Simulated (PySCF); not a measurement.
Molfile (atoms numbered from 1):
```
C3H14OSi3
     RDKit          3D

 21 20  0  0  0  0  0  0  0  0999 V2000
   -3.3230   -0.2288   -0.0596 C   0  0  0  0  0  0  0  0  0  0  0  0
   -2.0866   -1.0625    0.2449 C   0  0  0  0  0  0  0  0  0  0  0  0
   -0.7715   -0.4102   -0.1892 C   0  0  0  0  0  0  0  0  0  0  0  0
   -0.3647    1.2291    0.6390 Si  0  0  0  0  0  4  0  0  0  0  0  0
    1.2150    1.6463    0.3304 O   0  0  0  0  0  0  0  0  0  0  0  0
    2.6645    1.3023   -0.3917 Si  0  0  0  0  0  4  0  0  0  0  0  0
    3.3787   -0.8754    0.1328 Si  0  0  0  0  0  4  0  0  0  0  0  0
   -3.3259    0.7237    0.4951 H   0  0  0  0  0  0  0  0  0  0  0  0
   -3.3840    0.0180   -1.1319 H   0  0  0  0  0  0  0  0  0  0  0  0
   -4.2442   -0.7663    0.2115 H   0  0  0  0  0  0  0  0  0  0  0  0
   -2.0468   -1.2753    1.3277 H   0  0  0  0  0  0  0  0  0  0  0  0
   -2.1822   -2.0460   -0.2457 H   0  0  0  0  0  0  0  0  0  0  0  0
    0.0716   -1.0933    0.0159 H   0  0  0  0  0  0  0  0  0  0  0  0
   -0.7662   -0.2472   -1.2827 H   0  0  0  0  0  0  0  0  0  0  0  0
   -1.2327    2.3362    0.1382 H   0  0  0  0  0  0  0  0  0  0  0  0
   -0.5423    1.1104    2.1192 H   0  0  0  0  0  0  0  0  0  0  0  0
    3.6820    2.2785    0.1009 H   0  0  0  0  0  0  0  0  0  0  0  0
    2.5590    1.4526   -1.8784 H   0  0  0  0  0  0  0  0  0  0  0  0
    2.4665   -1.9079   -0.4522 H   0  0  0  0  0  0  0  0  0  0  0  0
    3.4090   -1.0631    1.6170 H   0  0  0  0  0  0  0  0  0  0  0  0
    4.7558   -1.0999   -0.4100 H   0  0  0  0  0  0  0  0  0  0  0  0
  1  2  1  0
  2  3  1  0
  3  4  1  0
  4  5  1  0
  5  6  1  0
  6  7  1  0
  1  8  1  0
  1  9  1  0
  1 10  1  0
  2 11  1  0
  2 12  1  0
  3 13  1  0
  3 14  1  0
  4 15  1  0
  4 16  1  0
  6 17  1  0
  6 18  1  0
  7 19  1  0
  7 20  1  0
  7 21  1  0
M  END
```

Geometry: PBE0-D3(BJ)/def2-SVP; GIAO absolute shieldings from PySCF 2.14.0 with density-fitted response routines, gas phase, non-relativistic, averaged over equivalent atoms.

At PBE0/pcSseg-1 (210 basis functions, 60 s wall time on 1 thread of an Arm Neoverse V1, shared host):
```json
{"atoms": "C2", "σ (ppm)": "164.6"}
{"atoms": "C3", "σ (ppm)": "166.3"}
{"atoms": "C1", "σ (ppm)": "166.9"}
{"atoms": "Si4", "σ (ppm)": "360.5"}
{"atoms": "Si6", "σ (ppm)": "378.3"}
{"atoms": "Si7", "σ (ppm)": "458.1"}
{"atoms": "O5", "σ (ppm)": "329.1"}
{"atoms": "H17/H18", "σ (ppm)": "25.84"}
{"atoms": "H15/H16", "σ (ppm)": "26.21"}
{"atoms": "H19/H20/H21", "σ (ppm)": "27.77"}
{"atoms": "H11/H12", "σ (ppm)": "29.75"}
{"atoms": "H13/H14", "σ (ppm)": "30.34"}
{"atoms": "H8/H9/H10", "σ (ppm)": "30.41"}
```

Task: Predict the values at KT3/pcSseg-1 on the same geometry.

Result: 
| atoms | σ at KT3/pcSseg-1 | change |
| --- | --- | --- |
| C2 | 159.3 | -5.3 |
| C3 | 162.5 | -3.8 |
| C1 | 163.6 | -3.3 |
| Si4 | 376.5 | +16.0 |
| Si6 | 392.7 | +14.4 |
| Si7 | 468.2 | +10.1 |
| O5 | 320.2 | -8.9 |
| H17/H18 | 25.93 | +0.09 |
| H15/H16 | 26.30 | +0.09 |
| H19/H20/H21 | 27.95 | +0.18 |
| H11/H12 | 29.68 | -0.07 |
| H13/H14 | 30.28 | -0.06 |
| H8/H9/H10 | 30.43 | +0.02 |

The largest change is at Si4 (silicon bonded to C, O, 2 H). Cost: 210 basis functions, 48 s wall time on 1 thread of an Arm Neoverse V1, shared host. The order of the carbon signals is the same at both levels.
